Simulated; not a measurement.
The same bond dissociation along the group B, Ga, In.

Isolated molecules relaxed with PBE0-D4/def2-TZVP; ΔE leaves out vibrations. CBS: MP2 limit from def2 TZ/QZ plus the TZ coupled-cluster correction, frozen cores. This one scheme is used for every species. No spin–orbit coupling; open shells (•) take unrestricted orbitals. Elements past krypton have def2 core potentials. For Ga, In outer-core shells are correlated without core-valence functions, which leaves a few kJ/mol of doubt a bond. Scalar relativity is left out up to krypton. Each species was taken in one conformer, which may not be the lowest.

Order these by ΔE at CCSD(T)/CBS, lowest first. (Estimate.)
A. `C[O][Ga]([SH])[Cl]` → `[SH][Ga][Cl]`• + `C[O]`•
B. `COB(S)Cl` → `S[B]Cl`• + `C[O]`•
C. `C[O][In]([SH])[Cl]` → `[SH][In][Cl]`• + `C[O]`•

C (+77.1 kcal/mol), A (+97.6 kcal/mol), B (+138.7 kcal/mol).

Largest T1 diagnostic: 0.019, for `C[O]`•.

Wall times of runs on species here: PBE0-D4/def2-TZVP vibrational analysis (6 runs), 23 s to 2.9 min each. They ran on 2 to 4 threads of Arm Neoverse V2 (where recorded). Some shared hosts; development build.
